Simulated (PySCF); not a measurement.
Someone meant to run PySCF with HF/6-31G on C₂H₃O₂ (SMILES CO[C]=O), doublet, geometry from GFN2-xTB.

Here is a job for PySCF.
```python
from pyscf import gto, scf

mol = gto.M(
    atom='''
C 
O  1 1.466177
C  2 1.273834 1 120.923953
O  3 1.196935 2 135.961365 1 0.286003
H  1 1.087874 1 107.507664 3 116.086191
H  1 1.087442 5 110.636500 2 -116.671380
H  1 1.088592 6 111.022331 5 123.528148
''',
    basis='6-31g',
    spin=1,
    verbose=4,
)

mf = scf.UHF(mol)
mf.kernel()
mf.analyze()
```

The log (banner, timings and long lists left out):

```
number of NR cGTOs = 42
basis = 6-31g
ecp = {}

******** <class 'pyscf.scf.uhf.UHF'> ********
method = UHF
initial guess = minao
damping factor = 0
level_shift factor = 0
DIIS = <class 'pyscf.scf.diis.CDIIS'>
diis_start_cycle = 1
diis_space = 8
diis_damp = 0
SCF conv_tol = 1e-09
SCF conv_tol_grad = None
SCF max_cycles = 50
direct_scf = True
direct_scf_tol = 1e-13
number electrons alpha = 16  beta = 15
Set gradient conv threshold to 3.16228e-05
site-packages/pyscf/lib/linalg_helper.py:1407: UserWarning: site-packages/pyscf/scf/addons.py:379: matrix a is not strictly positive definite
  warnings.warn('%s:%s: matrix a is not strictly positive definite' %
Traceback (most recent call last):
  File "site-packages/pyscf/lib/linalg_helper.py", line 1401, in cho_solve
  File "site-packages/scipy/linalg/_basic.py", line 300, in solve
  File "site-packages/scipy/linalg/_basic.py", line 84, in _format_emit_errors_warnings
numpy.linalg.LinAlgError: A singular matrix detected: slice(s) [0] are singular.

During handling of the above exception, another exception occurred:

Traceback (most recent call last):
  File "input.py", line 19, in <module>
  File "<string>", line 2, in kernel
  File "site-packages/pyscf/scf/hf.py", line 2099, in scf
  File "site-packages/pyscf/scf/hf.py", line 127, in kernel
  File "site-packages/pyscf/scf/uhf.py", line 931, in get_init_guess
  File "site-packages/pyscf/scf/hf.py", line 2047, in get_init_guess
  File "site-packages/pyscf/scf/uhf.py", line 944, in init_guess_by_minao
  File "site-packages/pyscf/scf/hf.py", line 483, in init_guess_by_minao
  File "site-packages/pyscf/scf/addons.py", line 379, in project_mo_nr2nr
  File "site-packages/pyscf/lib/linalg_helper.py", line 1409, in cho_solve
  File "site-packages/scipy/linalg/_basic.py", line 300, in solve
  File "site-packages/scipy/linalg/_basic.py", line 84, in _format_emit_errors_warnings
numpy.linalg.LinAlgError: A singular matrix detected: slice(s) [0] are singular.
```

Problem. What went wrong, and how is it mended?

Solution. Row 5 names one atom for both the bond and the angle. The program stops before any SCF cycle: `numpy.linalg.LinAlgError: A singular matrix detected: slice(s) [0] are singular.`. Mend: name two different atoms.
```diff
 O  3 1.196935 2 135.961365 1 0.286003
-H  1 1.087874 1 107.507664 3 116.086191
+H  1 1.087874 2 107.507664 3 116.086191
 H  1 1.087442 5 110.636500 2 -116.671380
```
The mended run converges to -227.03325 Eh.
